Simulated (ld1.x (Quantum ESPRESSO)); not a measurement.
# Logarithmic derivatives: Lr, ultrasoft

ld1.x (Quantum ESPRESSO) 7.5 input, shortened:

```
&input
   title='Lr', zed=103., rel=1, dft='PBE', iswitch=3,
   config='[Rn] 5f14 6d0 7s2 7p0.5'
 /
 &inputp
   pseudotype=3, tm=.true., lloc=-2, rcloc=1.30,
   nlcc=.false.,
   which_augfun='PSQ', rmatch_augfun_nc=.true.
 /
8
6S  1  0   2.00   0.00  2.20  2.50  0.0
7S  2  0   2.00   0.00  2.20  2.50  0.0
6P  2  1   6.00   0.00  1.95  2.15  0.0
7P  3  1   0.50   0.00  1.95  2.15  0.0
6D  3  2   0.00   0.00  2.20  2.55  0.0
6D  3  2   0.00   4.30  2.20  2.55  0.0
5F  4  3  14.00   0.00  1.60  1.70  0.0
5F  4  3   0.00   1.55  1.60  1.70  0.0
 &test
   configts(1)='5f14 6s2 6p6 6d0 7s2 7p0.5'
 /
```

The phase is arctan(r·u′/u) with u = r·R(r), unwrapped; energies in Ry, scanned from -8 to 5 Ry. A pole is an energy at which the radial function vanishes at the test radius. The pseudo phase is shifted by a multiple of π to meet the all-electron one at the reference energy, and phase errors are pseudo minus all-electron; the curves can meet again beyond the range given. Levels narrower than the energy grid can be missing from the lists of poles.

```tsv
channel	radius (bohr)	reference energy (Ry)	poles, all-electron	poles, pseudo	unbroken range about the reference energy with phases within 0.05 rad	phase error 1 Ry above the reference energy (rad)
s	2.74	-0.65	-5.57, 1.99	-5.57, 1.58, 2.96	below 1.6	-0.004
p	2.74	-0.28	-2.38, 4.36	-2.38, 4.46	the whole range	+0.001
d	2.74	-0.39	0.66	0.65	the whole range	-0.002
f	2.74	-1.24	-1.20, 4.09	-1.20, 4.13	the whole range	+0.000
```

Phases in the f channel:

```
E (Ry)  all-electron  pseudo
 -8.00         1.445   1.445
 -7.76         1.443   1.443
 -7.52         1.441   1.441
 -7.28         1.439   1.439
 -7.04         1.437   1.437
 -6.80         1.435   1.435
 -6.56         1.433   1.433
 -6.32         1.430   1.430
 -6.08         1.428   1.428
 -5.84         1.425   1.425
 -5.60         1.422   1.422
 -5.36         1.419   1.419
 -5.12         1.416   1.416
 -4.88         1.412   1.413
 -4.64         1.409   1.409
 -4.40         1.405   1.405
 -4.16         1.400   1.400
 -3.92         1.396   1.396
 -3.68         1.391   1.391
 -3.44         1.385   1.385
 -3.20         1.379   1.379
 -2.96         1.372   1.372
 -2.72         1.364   1.364
 -2.48         1.354   1.355
 -2.24         1.343   1.343
 -2.00         1.329   1.329
 -1.76         1.308   1.308
 -1.52         1.265   1.265
 -1.28         0.448   0.450
 -1.04        -1.764  -1.764
 -0.80        -1.820  -1.820
 -0.56        -1.853  -1.853
 -0.32        -1.885  -1.885
 -0.08        -1.922  -1.922
  0.16        -1.967  -1.966
  0.40        -2.026  -2.026
  0.64        -2.109  -2.108
  0.88        -2.233  -2.233
  1.12        -2.437  -2.436
  1.36        -2.784  -2.784
  1.60        -3.303  -3.303
  1.84        -3.804  -3.803
  2.08        -4.125  -4.125
  2.32        -4.314  -4.313
  2.56        -4.432  -4.431
  2.80        -4.511  -4.510
  3.04        -4.569  -4.567
  3.28        -4.613  -4.610
  3.52        -4.648  -4.645
  3.76        -4.678  -4.674
  4.00        -4.703  -4.699
  4.24        -4.727  -4.722
  4.48        -4.749  -4.743
  4.72        -4.770  -4.763
  4.96        -4.791  -4.782
```

Run time: the run behind this took 2 s of wall time on one thread (processor not recorded).
